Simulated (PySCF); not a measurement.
**Bond curve of AcP**

Set-up: Ac ANO-RCC-VDZP, P ANO-RCC-VDZP; spin-free X2C with a Gaussian nucleus (PySCF 2.14). Energies in eV from Ac (6d1 7s2) + P in their ground configurations at the same level. State: singlet, about 0.1 electrons in the 5f shell (Mulliken).

Curves on a restricted Hartree–Fock reference rise too fast on stretching and do not dissociate correctly.

| R (Å) | RHF-CCSD(T) | BLYP | PBE |
| --- | --- | --- | --- |
| 2.174 |  | -1.147 | -1.655 |
| 2.275 | -1.453 | -2.090 | -2.539 |
| 2.376 | -2.032 | -2.654 | -3.046 |
| 2.452 | -2.278 | -2.891 | -3.243 |
| 2.528 | -2.400 | -3.007 | -3.319 |
| 2.604 | -2.425 | -3.029 | -3.304 |
| 2.705 | -2.345 | -2.948 | -3.175 |
| 2.831 | -2.133 | -2.727 | -2.898 |
| 2.983 | -1.814 | -2.359 | -2.468 |
| 3.185 |  | -1.797 | -1.830 |

**Question.** Put a parabola through the three lowest points of the RHF-CCSD(T) curve and estimate Re, k and ωe (reduced mass 27.26 u; 1 eV/Å² = 0.16022 mdyn/Å; ωe = 1302.8·√(k/μ) cm⁻¹).

**Answer.** Through R = 2.528, 2.604, 2.705 Å the second-order coefficient is 6.33 eV/Å², so Re ≈ 2.592 Å, k ≈ 2.03 mdyn/Å and ωe ≈ 355 cm⁻¹. A polynomial fit of higher order to the unrounded RHF-CCSD(T) energies gives Re = 2.588 Å, k = 2.19 mdyn/Å, ωe = 369 cm⁻¹; anharmonicity and rounding make the difference.

The higher-order fit for each curve: RHF-CCSD(T): Re = 2.588 Å, ωe = 369 cm⁻¹, De = 2.43 eV; BLYP: Re = 2.586 Å, ωe = 365 cm⁻¹, De = 3.03 eV; PBE: Re = 2.550 Å, ωe = 385 cm⁻¹, De = 3.32 eV.

Correlated steps freeze 39 core orbitals. Correlated levels converge slowly with the basis: in double zeta they bind strong bonds too weakly, by up to about 1 eV, and carry superposition errors of some tenths. These are scalar-relativistic numbers at best; spin–orbit coupling would shift them, the dissociation energy most. Where the molecule has an RHF reference, its open-shell atoms are computed with UHF. The CCSD T1 diagnostic is raised, a sign that a single reference may not be enough here.
